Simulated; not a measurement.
`FC([SiH3])O[SiH3]` + NH₃ → `NC(F)O[SiH3]` + SiH₄  (substitution at a C–Si bond)

Program: an electronic-structure code. Geometries: PBE0-D4/def2-TZVP. ΔE: electronic, gas phase. CCSD(T)/CBS is the MP2 limit (def2-TZVPP, def2-QZVPP) plus CCSD(T) − MP2 in def2-TZVPP, frozen cores. This one scheme is used for every species. One conformer a species, not always the lowest.

`FC([SiH3])O[SiH3]`:

```xyz
12

F     1.116   -0.243    1.297
C     0.202   -0.527    0.283
Si    1.090   -1.508   -1.098
O    -0.289    0.653   -0.237
Si   -1.160    1.759    0.648
H    -0.601   -1.099    0.772
H     0.092   -1.850   -2.143
H     1.654   -2.751   -0.516
H     2.165   -0.657   -1.661
H    -0.273    2.633    1.452
H    -1.906    2.565   -0.344
H    -2.090    1.026    1.549
```

NH₃:

Z-matrix (Å, degrees):
```
N
H 1 1.013
H 1 1.013 2 107.1
H 1 1.013 2 107.1 3 -114.5
```

`NC(F)O[SiH3]`:

Z-matrix (Å, degrees):
```
C
F 1 1.415
O 1 1.367 2 107.4
N 1 1.398 2 112.5 3 120.5
H 1 1.096 2 104.0 3 -119.5
Si 3 1.661 1 123.4 2 -47.7
H 4 1.012 1 111.1 2 -65.7
H 4 1.010 1 111.8 2 58.3
H 6 1.482 3 111.8 1 78.9
H 6 1.487 3 109.6 1 -43.0
H 6 1.480 3 104.9 1 -161.9
```

SiH₄:

```xyz
5

Si    0.000    0.000    0.000
H     1.055   -0.945    0.445
H     0.081    1.246    0.802
H    -1.334   -0.624    0.188
H     0.198    0.322   -1.436
```

```csv
level,ΔE (kJ/mol)
MP2/def2-TZVPP,-15.1
HF/def2-QZVPP,-26.6
```

Q: What does CCSD(T)/CBS give? (Estimate.)

A: Computed: -10.4 kJ/mol. The listed levels differ from it by -4.7, -16.2 kJ/mol.

Largest T1 diagnostic among the species: 0.012.

From PBE to PBE0 (25 % exact exchange), in def2-TZVPP and without D4, ΔE moves by −3.7 kJ/mol. The D4 term adds +3.5 kJ/mol with B3LYP and +2.1 kJ/mol with PBE0; it sums over pairs of atoms, weighted by their polarisabilities, and B3LYP, whose exchange is more repulsive, gets the larger term. In def2-TZVPP, CCSD(T) changes the Hartree–Fock value by +11.6 kJ/mol (the triples alone add +0.8 kJ/mol) and MP2 changes it by +12.6 kJ/mol.

B3LYP here is the variant with VWN-RPA as its local correlation; programs differ in this.

CCSD(T)/CBS has its own doubt, a few kJ/mol and more with outer-core shells, so smaller differences from it don't rank the levels.

Wall times of runs on species here (4 to 12 atoms): PBE0-D4/def2-TZVPP single point (4 runs), 0.45 to 3.6 s each on 2 to 4 threads; PBE0-D4/def2-TZVP vibrational analysis (3 runs), 7.5 s to 1.9 min each on 2 to 4 threads; CCSD(T)/def2-QZVPP single point (2 runs), 10 to 12 s each on 2 threads; PBE0-D4/def2-TZVP relaxation (4 runs), 2 to 47 s each on 2 to 4 threads; MP2/def2-QZVPP single point (2 runs), 18 to 28 s each on 4 threads; CCSD(T)/def2-TZVPP single point (4 runs), 1 s to 4.1 min each on 2 to 4 threads. They ran on various AMD EPYC and Arm Neoverse processors (where recorded). Some hosts were shared, so the times are rough. The program was a development build.
